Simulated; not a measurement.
Ge29H36 with surface Ge-H replaced by Ge-CH3: computed trends

7 gas-phase species were relaxed and their properties computed with PBE-D3(BJ)/def2-SVP. The same level gave the geometry.

Orbital energies are measured against the vacuum level. The ionisation energy is E(N − 1) − E(N) at the parent's geometry.

A: Ge29H36 nanodot (65 atoms, charge 0, multiplicity 1)
B: Ge29H35(CH3)1 nanodot, groups spread as far apart as possible (68 atoms, charge 0, multiplicity 1)
C: Ge29H34(CH3)2 nanodot, groups spread as far apart as possible (71 atoms, charge 0, multiplicity 1)
D: Ge29H32(CH3)4 nanodot, groups spread as far apart as possible (77 atoms, charge 0, multiplicity 1)
E: Ge29H30(CH3)6 nanodot, groups spread as far apart as possible (83 atoms, charge 0, multiplicity 1)
F: Ge29H27(CH3)9 nanodot, groups spread as far apart as possible (92 atoms, charge 0, multiplicity 1)
G: Ge29H24(CH3)12 nanodot, groups spread as far apart as possible (101 atoms, charge 0, multiplicity 1)

| species | HOMO (eV) | LUMO (eV) | HOMO–LUMO gap (eV) | vertical ionisation energy (Delta-SCF) (eV) | dipole moment (D) |
|---|---|---|---|---|---|
| A | -5.91 | -2.03 | 3.88 | 7.20 | 0.00 |
| B | -5.86 | -2.00 | 3.86 | 7.16 | 1.02 |
| C | -5.81 | -1.96 | 3.85 | 7.11 | – |
| D | -5.75 | -1.89 | 3.85 | 7.01 | 0.00 |
| E | -5.66 | -1.84 | 3.82 | – | 1.23 |
| F | -5.57 | -1.78 | 3.79 | – | 1.73 |
| G | -5.51 | -1.76 | 3.75 | 6.73 | 0.01 |

The HOMO runs from -5.91 eV (A) to -5.51 eV (G), a spread of 0.40 eV. The LUMO runs from -2.03 eV (A) to -1.76 eV (G), a spread of 0.27 eV. The HOMO–LUMO gap runs from 3.75 eV (G) to 3.88 eV (A), a spread of 0.13 eV. The vertical ionisation energy (Delta-SCF) runs from 6.73 eV (G) to 7.20 eV (A), a spread of 0.47 eV. The dipole moment runs from 0.00 D (A) to 1.73 D (F), a spread of 1.73 D. The vertical ionisation energy (Delta-SCF) plus ε(HOMO) averages 1.28 eV, a measure of how far orbital energies of this functional are from removal energies.

Derived quantity: redistribution energy (mixed species minus the weighted end members), in kcal/mol. Level 1: PBE-D3(BJ)/def2-SVP.

```tsv
case	level 1
4 of 12 monohydride sites: Ge29H32(CH3)4 nanodot, groups spread as far apart as possible	-0.8
6 of 12 monohydride sites: Ge29H30(CH3)6 nanodot, groups spread as far apart as possible	-0.8
9 of 12 monohydride sites: Ge29H27(CH3)9 nanodot, groups spread as far apart as possible	-0.6
2 of 12 monohydride sites: Ge29H34(CH3)2 nanodot, groups spread as far apart as possible	-0.3
1 of 12 monohydride sites: Ge29H35(CH3)1 nanodot, groups spread as far apart as possible	-0.2
```

At level 1 the values run from -0.8 to -0.2 kcal/mol.

Limits: lone species in the gas phase, one start for each with no search for lower structures at the DFT level, no frequency check at the DFT level, no zero-point, thermal or spin–orbit terms unless named.

Codes: unnamed code.
